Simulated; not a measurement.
Results of a calculation; reference values are marked as such.
Problem. Rf9+, configuration [Rn] 5f9. Level of theory: Dirac Kohn-Sham, PBE, spin-unpolarised, spherical densities, point nucleus; open shells are shared between the two j in proportion to 2j + 1 (a radial shooting solver on a logarithmic mesh with Libxc functionals). Some entries of the table are withheld. Estimate them.

| orbital | occ. | eigenvalue (hartree) | <r^2> (bohr^2) |
|---|---|---|---|
| 1s1/2 | 2 | -5804.178 | 0.0001798 |
| 2s1/2 | 2 | (1) | 0.002595 |
| 2p1/2 | 2 | -1105.664 | 0.001734 |
| 2p3/2 | 4 | -840.7061 | 0.002888 |
| 3s1/2 | 2 | -303.6975 | 0.01697 |
| 3p1/2 | 2 | -286.8342 | 0.01505 |
| 3p3/2 | 4 | -223.8369 | 0.02106 |
| 3d3/2 | 4 | (2) | 0.01555 |
| 3d5/2 | 6 | (3) | 0.01710 |
| 4s1/2 | 2 | -86.94479 | 0.07689 |
| 4p1/2 | 2 | -79.13314 | 0.07562 |
| 4p3/2 | 4 | -61.71690 | 0.1006 |
| 4d3/2 | 4 | -49.90418 | (4) |
| 4d5/2 | 6 | -46.90036 | (5) |
| 4f5/2 | 6 | -31.35073 | 0.09237 |
| 4f7/2 | 8 | -30.49621 | 0.09571 |
| 5s1/2 | 2 | -24.90477 | 0.3062 |
| 5p1/2 | 2 | -21.61195 | 0.3234 |
| 5p3/2 | 4 | -16.88422 | 0.4270 |
| 5d3/2 | 4 | -12.16031 | 0.4959 |
| 5d5/2 | 6 | -11.45415 | 0.5338 |
| 6s1/2 | 2 | -7.82829 | 1.261 |
| 6p1/2 | 2 | -6.68190 | (6) |
| 5f5/2 | 3.85714 | -6.00749 | 0.7880 |
| 5f7/2 | 5.14286 | -5.87140 | 0.8180 |
| 6p3/2 | 4 | -5.62636 | (7) |

Solution. 
(1) 2s1/2 eigenvalue (hartree): -1143.296
(2) 3d3/2 eigenvalue (hartree): -198.9594
(3) 3d5/2 eigenvalue (hartree): -187.2990
(4) 4d3/2 <r^2> (bohr^2): 0.09702
(5) 4d5/2 <r^2> (bohr^2): 0.1044
(6) 6p1/2 <r^2> (bohr^2): 1.441
(7) 6p3/2 <r^2> (bohr^2): 1.898

Cost: the calculation behind this took 0.23 s of wall time on one thread (processor not recorded).
